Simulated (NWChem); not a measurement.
System: Ga2Cl2F4; SMILES of its parts [F][Ga]([F])[Cl].[F][Ga]([F])[Cl]

Input file for NWChem:

```
start job
memory heap 200 mb stack 900 mb global 1100 mb
geometry units angstroms
  Ga     1.576236    -0.001470    -0.012244
  Ga    -1.576267     0.001426     0.007157
  Cl     0.001929     1.606911     0.015054
  F      2.648652     0.026238     1.361741
  F      2.575971    -0.037680    -1.438776
  Cl    -0.001570    -1.606404     0.043110
  F     -2.631668    -0.002191     1.394527
  F     -2.593509     0.012849    -1.407362
end
basis spherical
  * library def2-svp
end
dft
  xc pbe0
  iterations 150
end
driver
  maxiter 120
end
task dft optimize
task dft freq
```

The level has its own optimisation; frequencies are unscaled.

Problem. What results follow from this input? (PBE0/def2-SVP.) Quantities: r Cl–Ga (Å); r F–Ga (Å); highest harmonic frequency (cm⁻¹); lowest (cm⁻¹); zero-point energy (kcal/mol).

Solution. 
```yaml
r Cl–Ga (Å): 2.317
r F–Ga (Å): 1.733
highest harmonic frequency (cm⁻¹): 776
lowest (cm⁻¹): 25
zero-point energy (kcal/mol): 7.9
```
